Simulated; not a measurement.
`Cl[BH][ZnH]` + `CNC` → `C[N](C)[ZnH]` + `BCl` at 500 K and 1 bar (cleavage of the Zn–B bond).

Computed with an electronic-structure code on PBE0-D4/def2-TZVP structures; ΔE is electronic, products minus reactants. CCSD(T)/CBS is the MP2 limit (def2-TZVPP, def2-QZVPP) plus CCSD(T) − MP2 in def2-TZVPP, frozen cores. This one scheme is used for every species. Scalar relativity is left out up to krypton.

| species | CCSD(T)/CBS energy (Eh) | H − E (kJ/mol) | S (J/(mol·K)) |
| --- | --- | --- | --- |
| `Cl[BH][ZnH]` | -2264.14522 | 80.0 | 336.9 |
| `CNC` | -135.00321 | 273.8 | 313.8 |
| `C[N](C)[ZnH]` | -1913.37223 | 271.6 | 381.1 |
| `BCl` | -485.78909 | 75.1 | 258.0 |

H − E and S are ideal-gas, rigid-rotor, harmonic terms from PBE0-D4/def2-TZVP. 1 Eh = 2625.50 kJ/mol, R = 8.31446 J/(mol·K).

Problem. By hand: ΔE, ΔH, ΔS and ΔG.

Solution. ΔE = (-1913.37223) + (-485.78909) − (-2264.14522) − (-135.00321) = -0.01289 Eh = -33.8 kJ/mol. Δ(H − E) = 271.6 + 75.1 − 80.0 − 273.8 = -7.1, so ΔH = -40.9 kJ/mol. ΔS = 381.1 + 258.0 − 336.9 − 313.8 = -11.6 J/(mol·K). ΔG = -40.9 − 500 × (-11.6)/1000 = -35.1 kJ/mol.

Problem. By hand: the equilibrium constant, and the temperature at which ΔG would vanish if ΔH and ΔS stayed fixed.

Solution. log₁₀ K = −ΔG/(RT ln 10) = 3.7. ΔG = 0 at ΔH/ΔS = 3526 K, far beyond where these terms or the molecules hold.

The number of gas molecules stays the same, so ΔS is small and ΔH decides. A doubt of 5 kJ/mol in ΔE shifts log₁₀ K by 0.5 here. These are equilibria of isolated gas molecules and say nothing of rates. Largest T1 diagnostic: 0.015 (customary marks: 0.02 for closed shells, 0.045 for open ones).

Wall-clock times of runs on species here (4 to 11 atoms): PBE0-D4/def2-TZVPP single point (4 runs), 0.55 to 2.6 s each on 2 to 4 threads; MP2/def2-QZVPP single point, 12 s on 2 threads; PBE0-D4/def2-TZVP relaxation (4 runs), 3.1 to 17 s each on 2 to 4 threads; PBE0-D4/def2-TZVP vibrational analysis (4 runs), 3.1 s to 2 min each on 2 to 4 threads. They ran on Arm Neoverse V1 or Arm Neoverse V2 (where recorded). Some hosts were shared, so the times are rough. The program was a development build.
